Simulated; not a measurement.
Q: Calculated with a radial shooting solver on a logarithmic mesh with Libxc functionals: scalar-relativistic Kohn-Sham, exchange-only LDA, spin-polarised, spherical densities, finite nucleus; open shells are filled with parallel spins first (spin-orbit coupling, left out, can overturn this in heavy ions); Fermi nuclear charge, rms radius of each element as measured or else 0.836 A^(1/3) + 0.57 fm. Response by self-consistent Sternheimer equations with the Hartree and adiabatic exchange-only LDA kernel, the relativistic mass of each level held fixed and spin-orbit coupling left out. For heavy and open-shell atoms this level of theory can miss by tens of per cent. Rank Br, Kr, Xe, Rf3+, Sr, Re (NIST ground configurations) by static dipole polarisability, largest first.

A: Sr 196.7, Re 70.36, Xe 30.69, Br 24.00, Kr 19.28, Rf3+ 15.62 bohr^3.

Run times: 6 timed runs behind this needed 1.6 to 7 s of wall time each (median 4.3 s), on one thread (processor not recorded).
